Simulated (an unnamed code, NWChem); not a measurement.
# Worked example: C2H5F + CH2FI → C2H4FI + CH3F

Gas-phase species: C2H5F `CCF`, singlet; CH2FI (fluoroiodomethane) `FCI`, singlet; C2H4FI `CC(F)I`, singlet; CH3F (fluoromethane) `CF`, singlet. The partners trade H for I; both sit on C, so the bond types are kept.

Shapes, held fixed at every level: PBE0-D4/def2-TZVP. Programs: unnamed code, NWChem 7.3.0. The zero-point and thermal change to 298 K, harmonic and unscaled (PBE0-D4/def2-TZVP), is -1.1 kJ/mol.

At CCSD(T)/def2-TZVPP; 1 Eh = 2625.50 kJ/mol:

```
species  energy (Eh)
  C2H5F  -178.810117
  CH2FI  -436.101620
 C2H4FI  -475.350074
   CH3F  -139.564071
```

**Question.** Work out ΔH(298 K) of the reaction at this level.

**Answer.** 
1. Products less reactants: (-475.350074) + (-139.564071) − [(-178.810117) + (-436.101620)] = -0.002408 Eh = -6.3 kJ/mol.
2. With the thermal change: -6.3 + (-1.1) = -7.4 kJ/mol.

Other levels give -10.7 (MP2/def2-SVP) to -4.4 kJ/mol (PBE0/def2-SVP). No measured value is set beside it here. For atoms past krypton def2 sets carry core potentials with scalar relativity. Outer-core shells of I are correlated, in sets that cover them unevenly.
